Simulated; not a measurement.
Computed with an electronic-structure code on PBE0-D4/def2-TZVP structures; ΔE is electronic, products minus reactants. CBS: MP2 limit from def2 TZ/QZ plus the TZ coupled-cluster correction, frozen cores. This one scheme is used for every species. DFT in def2-TZVPP. HSE06 is defined as in plane-wave codes. Each species was taken in one conformer, which may not be the lowest.

Reaction (ligand exchange at the Si–F bond): `C[Si](F)([SiH3])Cl` + NH₃ → `C[Si](N)([SiH3])Cl` + H–F

**Question.** Is it downhill or uphill in electronic energy at CCSD(T)/CBS, and by how much? (Best estimate.)

**Answer.** The program gave: Uphill: ΔE = +77.7 kJ/mol.

**Question.** What do these levels give: r2SCAN-D4, HSE06-D4, r2SCANh, CCSD/def2-SVP, CCSD/def2-TZVPP, CCSD/CBS(def2)? (Best estimate.)

**Answer.** The program gave: r2SCAN-D4 84.6, HSE06-D4 75.0, r2SCANh 84.8, CCSD/def2-SVP 77.3, CCSD/def2-TZVPP 80.7, CCSD/CBS(def2) 79.8 kJ/mol.

**Question.** What do rigid-rotor, harmonic-oscillator terms from PBE0-D4/def2-TZVP frequencies (298.15 K, 1 bar) make of the CCSD(T)/CBS value? (Estimate.)

**Answer.** Computed: ΔZPE = -3.9 kJ/mol, ΔH = +74.7 kJ/mol, ΔS = -7 J/(mol·K), ΔG = +76.7 kJ/mol.

Largest T1 diagnostic among the species: 0.011.

From r2SCAN to r2SCAN0 (25 % exact exchange), in def2-TZVPP and without D4, ΔE moves by −3.0 kJ/mol. The D4 term adds −8.1 kJ/mol with B3LYP and −4.5 kJ/mol with PBE0; it sums over pairs of atoms, weighted by their polarisabilities, and B3LYP, whose exchange is more repulsive, gets the larger term.

B3LYP here is the variant with VWN-RPA as its local correlation; programs differ in this.

Wall times of runs on species here (2 to 13 atoms): PBE0-D4/def2-TZVPP single point (4 runs), 0.15 to 3.9 s each; r2SCAN-D4/def2-TZVPP single point (4 runs), 0.5 to 7 s each; PBE0-D4/def2-TZVP relaxation (4 runs), 0.76 to 38 s each; PBE0-D4/def2-TZVP vibrational analysis (4 runs), 1.2 s to 3 min each. They ran on 2 to 4 threads of various AMD EPYC and Intel Xeon processors (where recorded). Some hosts were shared with other jobs. The program was a development build.
